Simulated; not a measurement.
A set of 12 reactions (group exchange), with CCSD(T)/CBS values in kJ/mol:

```json
{"reaction": "`N#COCO` + `[CH3][AlH][CH3]` → `[CH3][Al]([CH3])[C]#N` + `OCO`", "ΔE": "-179.9"}
{"reaction": "`CN[SiH2]OC` + `FC1=CCCC1F` → `CN[SiH](F)OC` + `FC1=CCCC1`", "ΔE": "-238.4"}
{"reaction": "`F/C=C(\\[SiH3])CF` + `OBCF` → `OBC(F)[SiH3]` + `F/C=C\\CF`", "ΔE": "11.8"}
{"reaction": "`NB(Cl)OC=S` + `C#CC` → `NBCl` + `CC#COC=S`", "ΔE": "213.4"}
{"reaction": "`O=C([SeH])O[SiH3]` + `[F][GeH2][F]` → `[F][GeH]([F])[SeH]` + `O=CO[SiH3]`", "ΔE": "-84.3"}
{"reaction": "`NB(S)[SiH2][SiH3]` + Cl₂ → `NB(S)Cl` + `[SiH3][SiH2]Cl`", "ΔE": "-348.1"}
{"reaction": "`BC([SiH3])[SiH2]Cl` + `C#CC=C` → `C#CC(=C)[SiH3]` + `BC[SiH2]Cl`", "ΔE": "16.7"}
{"reaction": "`[CH3][In]([NH2])[O][SiH3]` + CH₄ → `[CH3][In]([CH3])[NH2]` + `O[SiH3]`", "ΔE": "89.4"}
{"reaction": "`P[SiH]1CC1` + `CSSC` → `CS[SiH]1CC1` + `CSP`", "ΔE": "-51.7"}
{"reaction": "`N[SiH](O)O` + `CC(C)CCl` → `N[SiH](O)Cl` + `CC(C)CO`", "ΔE": "33.4"}
{"reaction": "`NB([SiH3])CF` + `[OH][GeH3]` → `[OH][GeH2][SiH3]` + `NBCF`", "ΔE": "-29.4"}
{"reaction": "`C/C(O)=N\\[SiH3]` + `CBC` → `CB(C)[SiH3]` + `CC(=N)O`", "ΔE": "62.9"}
```

Calculated with an electronic-structure code (gas phase, PBE0-D4/def2-TZVP geometries, no zero-point term in ΔE). CCSD(T)/CBS adds triple-zeta CCSD(T) − MP2 to the extrapolated MP2 energy (def2 sets, frozen cores). This one scheme is used for every species. Double bonds are as drawn, so ΔE can hold a change between cis and trans. Functionals use def2-TZVPP. B3LYP here is the variant with VWN-RPA as its local correlation; programs differ in this. def2 core potentials past Kr. For Ge, In, Se outer-core shells are correlated without core-valence functions, which leaves a few kJ/mol of doubt a bond. Scalar relativity is left out up to krypton. One conformer a species, not always the lowest.

Problem. Give the mean, mean absolute and largest difference (level minus CCSD(T)/CBS, kJ/mol) for: r2SCAN-D4, B3LYP-D4, ωB97M-V, B2PLYP, PBE, PBE0, B3LYP, HF/def2-TZVPP, SCS-MP2/def2-TZVPP, CCSD/def2-TZVPP, CCSD(T)/def2-TZVPP, HF/def2-QZVPP, HF/CBS(def2), MP2/CBS(def2). (Estimate.)

Solution. The program gave:
| level | mean | mean absolute | largest |
| --- | --- | --- | --- |
| r2SCAN-D4 | 1.6 | 5.2 | 21.8 |
| B3LYP-D4 | 2.5 | 6.2 | 19.2 |
| ωB97M-V | 0.2 | 3.5 | 9.6 |
| B2PLYP | 0.1 | 4.1 | 11.7 |
| PBE | 2.0 | 13.5 | 30.6 |
| PBE0 | -0.3 | 8.1 | 23.0 |
| B3LYP | 0.4 | 7.0 | 19.1 |
| HF/def2-TZVPP | -3.5 | 9.5 | -34.9 |
| SCS-MP2/def2-TZVPP | -0.6 | 4.0 | -14.4 |
| CCSD/def2-TZVPP | -1.0 | 2.0 | -6.7 |
| CCSD(T)/def2-TZVPP | 0.3 | 2.3 | 5.2 |
| HF/def2-QZVPP | -3.2 | 9.6 | -33.0 |
| HF/CBS(def2) | -3.1 | 9.6 | -32.8 |
| MP2/CBS(def2) | -1.7 | 4.9 | -20.6 |

The largest T1 diagnostic in the set is 0.016, for `CC#COC=S` (customary mark 0.02).

CCSD(T)/CBS is a level of theory with its own doubt, and the functionals carry their triple-zeta basis error, so these figures describe this set and don't rank the functionals.

Wall-clock times of runs on species here (2 to 15 atoms): PBE0-D4/def2-TZVPP single point (48 runs), 0.25 to 9.5 s each on 2 to 4 threads, plus one NVIDIA H100 GPU for 3 of the runs; r2SCAN-D4/def2-TZVPP single point (48 runs), 0.6 to 15 s each on 2 to 4 threads, plus one NVIDIA H100 GPU for 3 of the runs; wB97M-V/def2-TZVPP single point (48 runs), 0.9 to 32 s each on 2 to 4 threads, plus one NVIDIA H100 GPU for 3 of the runs; CCSD(T)/def2-QZVPP single point (6 runs), 3.1 to 29 s each on 2 to 4 threads, plus one NVIDIA H100 GPU for 3 of the runs; PBE0-D4/def2-TZVP relaxation (48 runs), 0.85 s to 3.2 min each on 2 to 4 threads, plus one NVIDIA H100 GPU for 3 of the runs; PBE0-D4/def2-TZVP vibrational analysis (36 runs), 1.7 s to 9.3 min each on 2 to 4 threads, plus one NVIDIA H100 GPU for 2 of the runs. They ran on various AMD EPYC, Arm Neoverse and Intel Xeon processors (where recorded). Some hosts and some GPUs were shared, and the program was a development build.
